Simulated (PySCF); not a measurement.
Computed magnetic data of one metal complex (SC-NEVPT2 in the d shell, PySCF, with spin-orbit coupling):

```
T / K  χT / cm³ K mol⁻¹  μeff / μB
    2             0.051       0.64
    5             0.099       0.89
   10             0.126       1.00
   20             0.155       1.11
   30             0.179       1.20
   50             0.227       1.35
   75             0.287       1.51
  100             0.345       1.66
  150             0.460       1.92
  200             0.566       2.13
  250             0.659       2.30
  300             0.738       2.43
```

Powder magnetisation at 2 K: 0.02 μB at 0.5 T, 0.04 μB at 1 T, 0.09 μB at 2 T, 0.14 μB at 3 T, 0.22 μB at 5 T, 0.30 μB at 7 T.

**Question.** Which of these complexes, all computed at model or optimised geometries, gave the data?
A. [TiCl5]3- (d2, trigonal bipyramidal)
B. [Nb(NH3)4]3+ (d2, tetrahedral)
C. [Ti(NCH)2]2+ (d2, linear)
D. [CrF6]2- (d2, octahedral)

**Answer.** D. [CrF6]2- (d2, octahedral) has NEVPT2: 2S+1 = 3, 2.43 μB at 300 K, 1.00 μB at 10 K, 0.30 μB at 7 T. The others: [Ti(NCH)2]2+ (d2, linear) has NEVPT2: 2S+1 = 3, 3.29 μB at 300 K, 1.15 μB at 10 K, 0.48 μB at 7 T; [TiCl5]3- (d2, trigonal bipyramidal) has NEVPT2: 2S+1 = 3, 2.88 μB at 300 K, 2.61 μB at 10 K, 1.57 μB at 7 T; [Nb(NH3)4]3+ (d2, tetrahedral) has NEVPT2: 2S+1 = 3, 2.73 μB at 300 K, 2.71 μB at 10 K, 1.89 μB at 7 T.

The d shell alone is too small an active space for [Nb(NH3)4]3+ (an active orbital has only 0.64 squared overlap with the free ion's shell): its levels, fitted parameters, g values and moments show what this model gives and aren't sound predictions.

On [CrF6]2-: The ground state is orbitally degenerate in this regular structure, which would distort (Jahn–Teller), so its moment is that of the undistorted model.

Run times: 4 timed runs behind this (inputs of 6 to 17 atoms) took 7.9 to 15 s of wall time each, on one thread of various Arm Neoverse processors. The hosts were shared with other jobs.
